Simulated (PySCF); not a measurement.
In(H)3(OH2) (H5InO), SMILES O.[InH3] (of its parts, which are bonded in the computed structure), neutral, multiplicity 1. Atoms are numbered in the order given.

```xyz
7

In    -0.3953    -0.0049     0.0000
H     -0.7630     1.6766     0.0000
H     -0.3968    -0.8942    -1.4877
H     -0.3968    -0.8942     1.4877
O      2.0246     0.1293     0.0000
H      2.3639    -0.3425    -0.7706
H      2.3639    -0.3425     0.7706
```
Charge 0, spin multiplicity 1.

Coordinates come from a r2SCAN-D4/def2-TZVP optimisation. The def2 effective core potentials stand for the cores of In; spin–orbit coupling is left out.

These are PBE/def2-TZVPD (PySCF) values and carry that method's errors.

Isolated molecule, no solvent.

| Quantity | Value |
|---|---|
| total energy | -268.27865 hartree |
| point group | Cs |
| highest occupied level | -6.40 eV |
| lowest empty level | -1.88 eV |
| orbital gap | 4.52 eV |
| dipole moment | 3.36 D |
| quadrupole, principal values (traceless, Buckingham form, about the centre of nuclear charge) | -8.62, -4.43, 13.05 D·Å |
| mean static polarisability | 55.2 bohr³ (8.18 Å³) |
| polarisability, principal values | 50.4, 57.6, 57.7 bohr³ |
